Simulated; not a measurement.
```yaml
crystal:
  periodic: [false, false, false]
  atoms:
    - {symbol: In, position_ang: [-0.714596, -0.709248, 2.066264]}
    - {symbol: In, position_ang: [2.062691, -0.718118, -0.715672]}
    - {symbol: In, position_ang: [-0.709862, 2.065846, -0.714394]}
    - {symbol: N, position_ang: [-1.804722, 0.607741, 0.603659]}
    - {symbol: N, position_ang: [0.603854, 0.602105, -1.806965]}
    - {symbol: N, position_ang: [0.604696, -1.804620, 0.609542]}
    - {symbol: H, position_ang: [-1.897827, -1.890104, 2.581960]}
    - {symbol: H, position_ang: [0.320971, 0.327215, 2.995417]}
    - {symbol: H, position_ang: [2.571478, -1.904132, -1.896723]}
    - {symbol: H, position_ang: [2.997713, 0.317611, 0.315355]}
    - {symbol: H, position_ang: [-1.891205, 2.584403, -1.895870]}
    - {symbol: H, position_ang: [0.329012, 2.992302, 0.321129]}
    - {symbol: H, position_ang: [-2.440824, 0.033733, 0.029636]}
    - {symbol: H, position_ang: [-2.446616, 1.180649, 1.174411]}
    - {symbol: H, position_ang: [0.028240, 0.029241, -2.442658]}
    - {symbol: H, position_ang: [1.176570, 1.172605, -2.449260]}
    - {symbol: H, position_ang: [0.031779, -2.445425, 0.039673]}
    - {symbol: H, position_ang: [1.178658, -2.441814, 1.184507]}
basis:
  gaussian: {orbitals: def2-TZVPD}
total_charge: -1
magnetization: {spin_polarized: true, initial_magnetization: 1}
hamiltonian: {xc: pbe0, dispersion: d4}
scf: {omitted_lower_state_checks: [starts]}
output: {orbitals: {seedname: orbitals}}
```

```sh
$ dft run in.yaml --threads 4 --pin off --events-out ev --progress --plain --max-ram 4787MiB
```

(1) Does this run fit into the memory that it is given?

## Answers

(1) No. It has 387 basis functions, and the program plans for 6 GiB where 5 GiB are given.

Cost: the PBE0-D4/def2-TZVPD single point behind this (18 atoms in its input) lasted 8 s of wall time on 4 threads of Arm Neoverse V2. The host was shared with other jobs. The program was a development build.
